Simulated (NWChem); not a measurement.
```
             SMILES   formula  geometry optimised at
-  ----------------  --------  ---------------------
A    [SH][Zn][GeH3]   ZnGeH4S          PBE0/def2-SVP
B    [Cl][Be][GeH3]  BeGeH3Cl          PBE0/def2-SVP
C      Cl[Se][GeH3]  GeH3SeCl          PBE0/def2-SVP
D  [Mg]([Cl])[GeH3]  MgGeH3Cl          PBE0/def2-SVP
```

Problem. Rank by lowest singlet excitation energy, lowest first, as NWChem gives it at PBE0/def2-SVPD, TDA. Flexible species stand in one conformer each, which need not be the lowest.

Solution. C (2.81 eV), A (4.91 eV), D (5.60 eV), B (6.08 eV)
